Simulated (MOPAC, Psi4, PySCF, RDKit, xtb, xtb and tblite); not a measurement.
Two geometries of SMILES OC(=O)[SiH2][SiH2]C(C)(C)C (C5H14O2Si2), singlet, relaxed at GFN2-xTB with one dihedral held; other torsions can differ between them too.

Structure A

```
23

C      2.2898     1.3477    -0.1896
C      1.1520     0.3346    -0.0546
C      1.5844    -0.7760     0.9029
C      0.8685    -0.2793    -1.4262
Si    -0.4253     1.2094     0.6235
Si    -2.1157    -0.2750     1.1892
C     -2.6679    -1.2443    -0.3644
O     -2.0577    -2.1416    -0.8942
O     -3.8204    -0.7830    -0.8665
H      2.5361     1.7860     0.7753
H      2.0146     2.1525    -0.8681
H      3.1850     0.8652    -0.5819
H      0.8201    -1.5483     0.9692
H      2.5042    -1.2433     0.5512
H      1.7670    -0.3825     1.9017
H      0.5516     0.4829    -2.1363
H      0.0920    -1.0389    -1.3652
H      1.7672    -0.7528    -1.8216
H     -0.8417     2.2071    -0.3782
H     -0.0297     1.9778     1.8166
H     -3.3482     0.3461     1.6798
H     -1.7313    -1.3147     2.1520
H     -4.0735    -1.2705    -1.6704
```

Structure B

```
23

C      2.2732     1.3205     0.1590
C      1.1369     0.2983     0.1292
C      1.5452    -0.9238     0.9520
C      0.8989    -0.1369    -1.3171
Si    -0.4701     1.0743     0.8589
Si    -2.2044    -0.4622     0.9229
C     -2.5940    -0.9977    -0.8731
O     -2.5413    -2.1064    -1.3422
O     -2.9436     0.0681    -1.6124
H      2.4778     1.6412     1.1782
H      2.0199     2.1998    -0.4295
H      3.1866     0.8896    -0.2513
H      0.7723    -1.6904     0.9210
H      2.4648    -1.3578     0.5589
H      1.7184    -0.6520     1.9916
H      0.5888     0.7064    -1.9319
H      0.1296    -0.9059    -1.3743
H      1.8124    -0.5486    -1.7467
H     -0.7815     2.2704     0.0592
H     -0.1528     1.5599     2.2125
H     -3.4682     0.1131     1.3964
H     -1.9927    -1.7121     1.6594
H     -3.1495    -0.1910    -2.5276
```

### Question
Which is lower in energy at the level B3LYP-D3(BJ)/def2-SVP // GFN2-xTB in Psi4, and by how much?

### Answer
A is lower, by 2.13 kJ/mol (dihedral Si5–Si6–C7–O8: 75° in A, 120° in B).

E(B) − E(A) in kJ/mol at the other levels, on the same two geometries: GFN2-xTB (xtb and tblite) 0.50; MMFF94 // GFN2-xTB (RDKit) 5.82; B3LYP/def2-SVP // GFN2-xTB (Psi4) 3.21; PBE/def2-SVP // GFN2-xTB (Psi4) 3.17; PBE-D3(BJ)/def2-SVP // GFN2-xTB (Psi4) 2.54; UFF // GFN2-xTB (RDKit) 4.97; PM6, restricted, heats of formation // GFN2-xTB (MOPAC) 1.63; PM3, restricted, heats of formation // GFN2-xTB (MOPAC) 1.24; GFN1-xTB // GFN2-xTB (xtb) 1.01; restricted B3LYP/6-31G*, spherical d, density fitting // GFN2-xTB (PySCF) 2.51.
